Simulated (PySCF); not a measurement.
Excitations are Tamm–Dancoff values on a coarser integration grid. The basis has no diffuse functions, so Rydberg states are missing or too high.

C$_{7}$H$_{7}$N, SMILES `N[C]c1ccccc1` (charge 0, multiplicity 1)

Method: PBE0-D4/def2-TZVP // PBE0-D4/def2-SVP (PySCF 2.14.0).

```yaml
HOMO: -5.73 eV
dipole_moment: 0.578 e·Å
LUMO: -1.15 eV
HOMO–LUMO gap: 4.57 eV
S1 excitation (TDA): 3.24 eV
S1 oscillator strength: 0.048
T1 excitation (TDA): 1.93 eV
S1–T1 gap (TDA): 1.31 eV
total_energy: -8853.99 eV
cost: about 10 core-minutes (a rough figure)
```

```xyz
15

N      2.7958     0.2562     0.1698
C      2.0206    -0.4026    -0.6475
C      0.5977    -0.2311    -0.3456
C     -0.2482    -1.3524    -0.3962
C     -1.6018    -1.2338    -0.1022
C     -2.1509     0.0166     0.1901
C     -1.3331     1.1457     0.2016
C      0.0317     1.0232    -0.0472
H      2.4621     0.8033     0.9767
H      3.8032     0.2539     0.0393
H      0.1845    -2.3183    -0.6672
H     -2.2422    -2.1192    -0.1235
H     -3.2204     0.1124     0.3923
H     -1.7623     2.1295     0.4085
H      0.6633     1.9167    -0.0490
```
